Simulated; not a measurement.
Task: Po18+, configuration [Kr] 4d10 4f14 5s2 5p4. All-electron calculation, scalar-relativistic Kohn-Sham, SCAN, spin-polarised, spherical densities, finite nucleus; open shells are filled with parallel spins first (spin-orbit coupling, left out, can overturn this in heavy ions); meta-GGA in the generalised Kohn-Sham scheme; Fermi nuclear charge, rms radius 5.5628 fm. Program: a radial shooting solver on a logarithmic mesh with Libxc functionals. Some entries of the table are withheld. Estimate them.

orbital,occ.,eigenvalue (hartree),<r^2> (bohr^2)
1s up,1,-3444.295,0.0003356
1s down,1,-3444.278,0.0003356
2s up,1,-634.9022,0.005069
2s down,1,-634.8916,0.005069
2p up,3,-543.7691,0.004357
2p down,3,-543.7530,0.004357
3s up,1,-165.4970,0.03249
3s down,1,-165.4850,0.03249
3p up,3,-139.4106,0.03388
3p down,3,-139.3960,0.03388
3d up,5,-113.5579,0.02812
3d down,5,-113.5410,0.02812
4s up,1,-49.57238,0.1532
4s down,1,-49.55401,0.1534
4p up,3,-40.95429,0.1753
4p down,3,-40.93892,0.1753
4d up,5,-31.19083,0.1938
4d down,5,-31.16851,0.1936
4f up,7,-20.50464,0.2053
4f down,7,-20.47031,0.2043
5s up,1,-19.61463,0.6442
5s down,1,-19.47232,0.6401
5p up,3,-16.82602,(1)
5p down,1,-16.66687,(2)

Result: 
(1) 5p up <r^2> (bohr^2): 0.7636
(2) 5p down <r^2> (bohr^2): 0.7613

Run time: the run behind this took 0.24 s on one thread (processor not recorded).
